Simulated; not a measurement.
Start from `Cl[SiH2][SiH]1CC1` and change one atom or group to get `BC[SiH]1CC1`.

PBE0-D4/def2-TZVP geometries, multiplicity 1. Each molecule was computed in one conformer, which needn't be the lowest.

| property | `Cl[SiH2][SiH]1CC1` |
| --- | --- |
| HOMO–LUMO gap (B3LYP/def2-TZVPP) / eV | 5.94 |
| HOMO–LUMO gap (PBE0/def2-TZVPP) / eV | 6.32 |
| HOMO–LUMO gap (PBE/def2-TZVPP) / eV | 4.40 |
| LUMO energy (ωB97M-V/def2-TZVPP) / eV | 1.10 |
| LUMO energy (PBE/def2-TZVPP) / eV | -1.51 |
| LUMO energy (B3LYP/def2-TZVPP) / eV | -0.83 |

**Question.** Give the same properties after the change, and the shifts. (Best estimate.)

**Answer.** Computed: 
```csv
property,`BC[SiH]1CC1`,shift
HOMO–LUMO gap (B3LYP/def2-TZVPP) / eV,5.61,-0.33
HOMO–LUMO gap (PBE0/def2-TZVPP) / eV,6.00,-0.32
HOMO–LUMO gap (PBE/def2-TZVPP) / eV,4.06,-0.34
LUMO energy (ωB97M-V/def2-TZVPP) / eV,0.93,-0.17
LUMO energy (PBE/def2-TZVPP) / eV,-1.83,-0.32
LUMO energy (B3LYP/def2-TZVPP) / eV,-1.12,-0.29
```

With PBE0 the HOMO rises by 0.05 eV and the LUMO falls by 0.26 eV, so the gap narrows by about 0.31 eV. PBE moves the HOMO by 0.00 eV and ωB97M-V by 0.08 eV.

B3LYP here is the variant with VWN-RPA as its local correlation; programs differ in this.

Positive LUMOs are unbound, so they and the gaps depend on the basis.

Wall-clock times of runs on species here (12 to 14 atoms): PBE0-D4/def2-TZVPP single point (2 runs), 2.2 to 4.6 s each; wB97M-V/def2-TZVPP single point (2 runs), 7.5 to 14 s each; PBE0-D4/def2-TZVP relaxation (2 runs), 19 to 67 s each; PBE0-D4/def2-TZVP vibrational analysis, 4.2 min. They ran on 4 threads of Intel Xeon 6975P-C or virtual AMD Turin. The hosts were shared, so the times are rough. The program was a development build.
